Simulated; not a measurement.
Problem. Species: Bk I. Configuration: [Xe] 4f14 5d10 5f9 6s1 6p6 7s2 6f1 (not the ground configuration). All-electron calculation, scalar-relativistic Kohn-Sham, AM05, spin-polarised, spherical densities, finite nucleus; open shells are filled with parallel spins first (spin-orbit coupling, left out, can overturn this in heavy ions); Fermi nuclear charge, rms radius 5.82 fm (estimated from 0.836 A^(1/3) + 0.57 fm). Program: a radial shooting solver on a logarithmic mesh with Libxc functionals. Some entries of the table are withheld. Estimate them.

orbital,occ.,eigenvalue (hartree),r(max) (bohr),<1/r> (bohr^-1)
1s up,1,-4850.137,0.007366,135.2
1s down,1,-4850.133,0.007366,135.2
2s up,1,-926.1470,0.04447,31.91
2s down,1,-926.1438,0.04447,31.91
2p up,3,-755.0135,0.03858,25.85
2p down,3,-755.0105,0.03858,25.85
3s up,1,-238.0367,0.1263,11.70
3s down,1,-238.0125,0.1263,11.70
3p up,3,-191.1096,0.1304,10.02
3p down,3,-191.0844,0.1304,10.02
3d up,5,-153.5365,0.1068,9.235
3d down,5,-153.5159,0.1068,9.236
4s up,1,-62.71361,0.2804,5.127
4s down,1,-62.69483,0.2804,5.127
4p up,3,-47.40976,0.3023,4.446
4p down,3,-47.39204,0.3023,4.446
4d up,5,-33.12306,0.3048,4.015
4d down,5,-33.10346,0.3048,4.015
4f up,7,-18.39201,0.2617,3.677
4f down,7,-18.36550,0.2617,3.677
5s up,1,-14.53797,0.5743,2.355
5s down,1,-14.46142,0.5738,2.360
5p up,3,-9.67941,0.6411,2.013
5p down,3,-9.58369,0.6402,2.019
5d up,5,-4.87900,0.7185,1.683
5d down,5,-4.76284,0.7165,1.690
6s up,1,-2.40664,1.207,1.009
6s down,0,-2.27635,1.210,0.9988
6p up,3,-1.24030,1.450,(1)
6p down,3,-1.14443,1.467,(2)
5f up,7,-0.53953,0.8967,1.131
5f down,2,-0.41551,0.8924,1.114
7s up,1,-0.33072,2.987,0.3703
7s down,1,-0.31835,3.059,0.3614
6f up,1,-0.01711,16.25,0.06677

Solution. 
(1) 6p up <1/r> (bohr^-1): 0.7938
(2) 6p down <1/r> (bohr^-1): 0.7745

Run time: the calculation behind this took 0.47 s (wall time) on one thread (processor not recorded).
